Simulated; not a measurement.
Reactions of C₃H₈Si₂ (`C=C1C[SiH]1[SiH3]`).

Program: an electronic-structure code. Geometries: PBE0-D4/def2-TZVP. ΔE: electronic, gas phase. CCSD(T)/CBS is the MP2 limit (def2-TZVPP, def2-QZVPP) plus CCSD(T) − MP2 in def2-TZVPP, frozen cores. This one scheme is used for every species. DFT in def2-TZVPP. def2 core potentials past Kr. For Sb outer-core shells are correlated without core-valence functions, which leaves a few kJ/mol of doubt a bond. One conformer a species, not always the lowest.

```json
{"reaction": "`C=C1C[SiH]1[SiH3]` + `[CH3][AlH][OH]` → `[CH3][AlH][O][SiH3]` + `C=C1C[SiH2]1`", "CCSD(T)/CBS(def2) (kcal/mol)": "-23.1"}
{"reaction": "`C=C1C[SiH]1[SiH3]` + `[OH][SbH2]` → `[SiH3][O][SbH2]` + `C=C1C[SiH2]1`", "CCSD(T)/CBS(def2) (kcal/mol)": "?"}
{"reaction": "`C=C1C[SiH]1[SiH3]` + `O=CO` → `O=CO[SiH3]` + `C=C1C[SiH2]1`", "CCSD(T)/CBS(def2) (kcal/mol)": "-16.4"}
{"reaction": "`C=C1C[SiH]1[SiH3]` + `C[SiH2]O` → `C[SiH](O)[SiH3]` + `C=C1C[SiH2]1`", "CCSD(T)/CBS(def2) (kcal/mol)": "4.1"}
{"reaction": "`C=C1C[SiH]1[SiH3]` + `OBN[SiH3]` → `OBN([SiH3])[SiH3]` + `C=C1C[SiH2]1`", "CCSD(T)/CBS(def2) (kcal/mol)": "?"}
{"reaction": "`C=C1C[SiH]1[SiH3]` + `NC(O)=S` → `OC(=S)N[SiH3]` + `C=C1C[SiH2]1`", "CCSD(T)/CBS(def2) (kcal/mol)": "-10.8"}
```

Q: Fill in the missing values. (An estimate is asked.)

A: Computed: `C=C1C[SiH]1[SiH3]` + `[OH][SbH2]` → `[SiH3][O][SbH2]` + `C=C1C[SiH2]1`: -21.0 kcal/mol; `C=C1C[SiH]1[SiH3]` + `OBN[SiH3]` → `OBN([SiH3])[SiH3]` + `C=C1C[SiH2]1`: -9.0 kcal/mol.

Largest T1 diagnostic: 0.016, for `O=CO`.

Wall-clock times of runs on species here (5 to 13 atoms): PBE0-D4/def2-TZVPP single point (14 runs), 1.1 to 6 s each on 2 to 4 threads; CCSD(T)/def2-QZVPP single point (2 runs), 12 s to 8 min each on 2 threads, plus one NVIDIA H100 GPU for one of the runs. They ran on various AMD EPYC, Arm Neoverse and Intel Xeon processors (where recorded). Some hosts and some GPUs were shared, and the program was a development build.
